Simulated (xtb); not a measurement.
C₂H₆Al₂Cl₄, charge +1, quartet, at a GFN2-xTB geometry of the parent state (such geometries of metal compounds can be far from the true shape) (a state made from the parent by changing its charge; the spin is typed, not shown lowest); xtb 6.7.1 with GFN0-xTB.

Here is a job for xtb.
```
$ xtb mol.xyz --gfn 0 --chrg 1 --uhf 3 --json

# file mol.xyz
14

Al     1.28354974    -0.00405151    -0.04293520
Al    -1.28327650     0.00430630    -0.05042458
C      0.00687997     1.75758629    -0.39657645
H      0.87197614     2.30426671     0.01970951
H     -0.85705231     2.30989658     0.01466463
H      0.01070645     1.96950739    -1.47152813
Cl     1.90567531    -0.01135752     1.88696771
Cl     2.56716234    -0.00392659    -1.61095405
C     -0.00453054    -1.75539543    -0.40619720
H     -0.87203976    -2.30432603     0.00202799
H      0.85698869    -2.30995590     0.00707288
H     -0.00206167    -1.96144605    -1.48229355
Cl    -1.91668763     0.00108843     1.87581498
Cl    -2.55768920     0.01276038    -1.62590713
```

Output, abridged:

```
   ID    Z sym.   atoms
    1   13 Al     1, 2
    2    6 C      3, 9
    3    1 H      4-6, 10-12
    4   17 Cl     7, 8, 13, 14

           -------------------------------------------------
          |                Calculation Setup                |
           -------------------------------------------------

           -------------------------------------------------
          |                 G F N 0 - x T B                 |
           -------------------------------------------------

          ...................................................
          :                      SETUP                      :
          :.................................................:
          :  # basis functions                  80          :
          :  # atomic orbitals                  74          :
          :  # shells                           34          :
          :  # electrons                        47          :
          :  electronic temp.          300.0000000     K    :
          :  accuracy                    1.0000000          :
          :  -> integral cutoff          0.2500000E+02      :
          :  -> integral neglect         0.1000000E-07      :
          ...................................................

         :::::::::::::::::::::::::::::::::::::::::::::::::::::
         ::                     SUMMARY                     ::
         :::::::::::::::::::::::::::::::::::::::::::::::::::::
         :: total energy             -25.484105846119 Eh    ::
         :: gradient norm              0.166778312097 Eh/a0 ::
         :: HOMO-LUMO gap              0.309716707082 eV    ::
         ::.................................................::
         :: H0 energy                -26.926242625602 Eh    ::
         :: repulsion energy           0.161939429146 Eh    ::
         :: electrostat energy         1.286517820897 Eh    ::
         :: -> Gsolv                   0.000000000000 Eh    ::
         ::    -> Gsasa                0.000000000000 Eh    ::
         ::    -> Gshift               0.000000000000 Eh    ::
         :: dispersion energy         -0.006320470560 Eh    ::
         :: short-range corr.          0.000000000000 Eh    ::
         :: add. restraining           0.000000000000 Eh    ::
         :: total charge               1.000000000000 e     ::
         :::::::::::::::::::::::::::::::::::::::::::::::::::::

           -------------------------------------------------
          |                Property Printout                |
           -------------------------------------------------

    * Orbital Energies and Occupations

         #    Occupation            Energy/Eh            Energy/eV
      -------------------------------------------------------------
         1        2.0000           -0.9940986             -27.0508
       ...           ...                  ...                  ...
        13        2.0000           -0.4822979             -13.1240
        14        2.0000           -0.4704408             -12.8013
        15        2.0000           -0.4669095             -12.7053
        16        2.0000           -0.4657469             -12.6736
        17        2.0000           -0.4610841             -12.5467
        18        2.0000           -0.4610713             -12.5464
        19        2.0000           -0.4580750             -12.4649
        20        2.0000           -0.4567682             -12.4293
        21        1.9982           -0.4524867             -12.3128
        22        1.9935           -0.4512613             -12.2794
        23        1.0083           -0.4419473             -12.0260
        24        1.0000           -0.4221336             -11.4868
        25        0.9975           -0.1983653              -5.3978 (HOMO)
        26        0.0025           -0.1869834              -5.0881 (LUMO)
        27        0.0000           -0.1774721              -4.8293
        28                         -0.1605053              -4.3676
        29                         -0.1579986              -4.2994
        30                         -0.1441349              -3.9221
        31                         -0.1242953              -3.3822
        32                         -0.1084686              -2.9516
        33                         -0.0920521              -2.5049
        34                         -0.0807703              -2.1979
        35                         -0.0784165              -2.1338
        36                         -0.0752163              -2.0467
       ...                                ...                  ...
        74                          5.0799987             138.2338
      -------------------------------------------------------------
                  HL-Gap            0.0113819 Eh            0.3097 eV
             Fermi-level            0.0000000 Eh            0.0000 eV

     #   Z          covCN         q      C6AA      α(0)
     1  13 Al       4.011     0.335   138.482    22.915
     2  13 Al       4.011     0.335   138.482    22.915
     3   6 C        4.296    -0.389    32.220     8.163
     4   1 H        0.933     0.226     0.976     1.545
     5   1 H        0.933     0.226     0.976     1.545
     6   1 H        0.924     0.230     0.958     1.530
     7  17 Cl       0.769    -0.060    98.941    15.204
     8  17 Cl       0.769    -0.068    99.210    15.224
     9   6 C        4.296    -0.389    32.220     8.163
    10   1 H        0.933     0.226     0.976     1.545
    11   1 H        0.933     0.226     0.976     1.545
    12   1 H        0.924     0.230     0.958     1.530
    13  17 Cl       0.769    -0.060    98.941    15.204
    14  17 Cl       0.769    -0.068    99.210    15.224

 Mol. C6AA /au·bohr⁶  :       6403.497839
 Mol. C8AA /au·bohr⁸  :     318549.127204
 Mol. α(0) /au        :        132.251752

Wiberg/Mayer (AO) data.
largest (>0.10) Wiberg bond orders for each atom

 ---------------------------------------------------------------------------
     #   Z sym  total        # sym  WBO       # sym  WBO       # sym  WBO
 ---------------------------------------------------------------------------
     1  13 Al   2.808 --     8 Cl   0.832     7 Cl   0.823     2 Al   0.421
                             3 C    0.251     9 C    0.251
     2  13 Al   2.808 --    14 Cl   0.832    13 Cl   0.823     1 Al   0.421
                             3 C    0.251     9 C    0.251
     3   6 C    3.458 --     6 H    0.930     5 H    0.886     4 H    0.886
                             1 Al   0.251     2 Al   0.251
     4   1 H    0.994 --     3 C    0.886
     5   1 H    0.994 --     3 C    0.886
     6   1 H    0.980 --     3 C    0.930
     7  17 Cl   1.076 --     1 Al   0.823
     8  17 Cl   1.047 --     1 Al   0.832
     9   6 C    3.458 --    12 H    0.930    10 H    0.886    11 H    0.886
                             2 Al   0.251     1 Al   0.251
    10   1 H    0.994 --     9 C    0.886
    11   1 H    0.994 --     9 C    0.886
    12   1 H    0.980 --     9 C    0.930
    13  17 Cl   1.076 --     2 Al   0.823
    14  17 Cl   1.047 --     2 Al   0.832
 ---------------------------------------------------------------------------

Topologies differ in total number of bonds
Writing topology from bond orders to xtbtopo.mol

 dipole moment from electron density (au)
     X       Y       Z
   0.0031   0.0029  -1.0473  total (Debye):    2.662

           -------------------------------------------------
          | TOTAL ENERGY              -25.484105846119 Eh   |
          | GRADIENT NORM               0.166778312097 Eh/α |
          | HOMO-LUMO GAP               0.309716707082 eV   |
           -------------------------------------------------

normal termination of xtb
```
